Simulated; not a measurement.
# CBeOS: where a starting geometry ends

The starting geometry of this gas-phase singlet was optimised with GFN2-xTB.

```xyz
4

C    -1.1127   -0.3305    0.7682
Be    0.4330    0.1901    0.0165
O    -0.5517    0.3979    1.4573
S     1.6616    0.2225   -1.2911
```

Question: Where would you expect an optimisation with B3LYP-D4/def2-TZVP to take it?

Answer: A new bond forms, giving a structure given below by its coordinates. Distances that change by over a tenth: C1–O3 (1.15 → 1.29 Å), Be2–O3 (1.76 → 1.52 Å). Contacts that close: C1–S4 (3.50 → 1.89 Å).

The energy falls by 0.40 eV over 17 steps:

| step | E − E(last) (eV) |
| --- | --- |
| 1 | 0.401 |
| 3 | 0.229 |
| 5 | 0.157 |
| 6 | 0.147 |
| 8 | 0.123 |
| 10 | 0.077 |
| 12 | 0.047 |
| 13 | 0.010 |
| 15 | 0.000 |
| 17 | 0.000 |

Final geometry (Å):

```
atom    x (Å)    y (Å)    z (Å)
   C  -0.6655  -0.3920   0.1650
  Be   0.8093   0.7377   0.5788
   O  -0.4931   0.3084   1.2384
   S   0.7795  -0.1740  -1.0313
```

Frequencies at the end are all real (lowest 265 cm⁻¹). Run with an electronic-structure code, 24 s on 2 threads of Arm Neoverse V1 (shared host).
